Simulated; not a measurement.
AlH$_{7}$NPSi, SMILES `[AlH2][NH]P[SiH3]`. Total charge 0; spin multiplicity 1.

```xyz
11

Al   -2.472    0.469    0.546
N    -0.922   -0.353    0.209
P     0.551   -0.030    1.028
Si    1.993    0.141   -0.699
H    -2.510    1.546    1.698
H    -3.699    0.043   -0.358
H    -0.879   -1.043   -0.530
H     0.987   -1.344    1.377
H     1.762   -0.931   -1.711
H     1.798    1.456   -1.365
H     3.390    0.045   -0.194
```

Q: List the harmonic frequencies (cm⁻¹, unscaled) at PBE0-D4/def2-TZVP. (Estimate.)

A: Computed: 60, 117, 148, 185, 219, 432, 461, 495, 556, 597, 601, 675, 757, 769, 867, 906, 926, 948, 960, 1195, 1939, 1963, 2192, 2218, 2227, 2338, 3565.

Q: Is this a minimum?

A: Yes, all 27 modes are real.

Q: Give the ideal-gas thermochemistry at 298.15 K and 1 bar (rigid rotor, harmonic oscillator; point group C1, symmetry number 1).

A: Zero-point energy 169.4 kJ/mol; H(298) − E = 192.7 kJ/mol; entropy 364.7 J/(mol·K), of which translation 167.1, rotation 114.7, vibration 82.8; G(298) − E = 84.0 kJ/mol. Modes under 100 cm⁻¹ are hindered rotations or soft bends, so the harmonic entropy is rough.

Q: And at 400, 500, 600, 800 and 1000 K?

A: 
```tsv
T (K)	H − E (kJ/mol)	S (J/mol/K)	G − E (kJ/mol)
400	206.6	404.5	44.8
500	222.2	439.2	2.6
600	239.3	470.4	-42.9
800	277.1	524.6	-142.6
1000	318.3	570.5	-252.2
```

Q: Rotational constants (cm⁻¹)?

A: 0.2974, 0.04591, 0.04247.

Wall times of runs on this molecule (11 atoms): PBE0-D4/def2-TZVP relaxation, 33 s; PBE0-D4/def2-TZVP vibrational analysis, 2.1 min. They ran on 4 threads of Arm Neoverse V1. The hosts were shared, so the times are rough. The program was a development build.
